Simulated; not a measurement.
Values are calculated unless marked as measured or tabulated.
Og, 118 electrons, occupied as [Rn] 5f14 6d9 7s2 7p6 6f1 (a chosen configuration; the ground configuration is not known). Level of theory: scalar-relativistic Kohn-Sham, PBEsol, spin-polarised, spherical densities, point nucleus; open shells are filled with parallel spins first (spin-orbit coupling, left out, can overturn this in heavy ions) (a radial shooting solver on a logarithmic mesh with Libxc functionals).

Unscreened Slater integrals over Kohn-Sham orbitals (eV). They are taken over the spin-up orbitals.

| integral | value |
|---|---|
| F0(6f,6f) | 1.4937 |
| F2(6f,6f) | 0.86556 |
| F4(6f,6f) | 0.59184 |
| F6(6f,6f) | 0.44338 |
| F0(6f,7p) | 1.8510 |
| F2(6f,7p) | 0.10282 |
| G2(6f,7p) | 0.022446 |
| G4(6f,7p) | 0.014611 |
| F0(6f,7s) | 1.8551 |
| G3(6f,7s) | 0.011053 |
| F0(6f,6d) | 1.8569 |
| F2(6f,6d) | 0.036159 |
| F4(6f,6d) | 0.0079803 |
| G1(6f,6d) | 0.010746 |
| G3(6f,6d) | 0.0065074 |
| G5(6f,6d) | 0.0046006 |
| F0(7p,7p) | 9.9168 |
| F2(7p,7p) | 5.4518 |
| F0(7p,7s) | 11.341 |
| G1(7p,7s) | 5.3627 |
| F0(7p,6d) | 11.994 |
| F2(7p,6d) | 4.2998 |
| G1(7p,6d) | 1.6201 |
| G3(7p,6d) | 1.3964 |
| F0(7s,7s) | 14.173 |
| F0(7s,6d) | 15.869 |
| G2(7s,6d) | 5.3093 |
| F0(6d,6d) | 19.128 |
| F2(6d,6d) | 10.369 |
| F4(6d,6d) | 7.0839 |

Derived for the open shells (J is the average intra-shell exchange parameter used in DFT+U). 6d: Racah B = F2/49 - 5 F4/441 = 0.1313 eV, C = 35 F4/441 = 0.5622 eV, C/B = 4.28, F4/F2 = 0.683, J = (F2 + F4)/14 = 1.247 eV. 6f: F4/F2 = 0.684, F6/F2 = 0.512, J = (286 F2 + 195 F4 + 250 F6)/6435 = 0.07363 eV.

The run behind this needed 0.84 s (wall time) on one thread (processor not recorded).
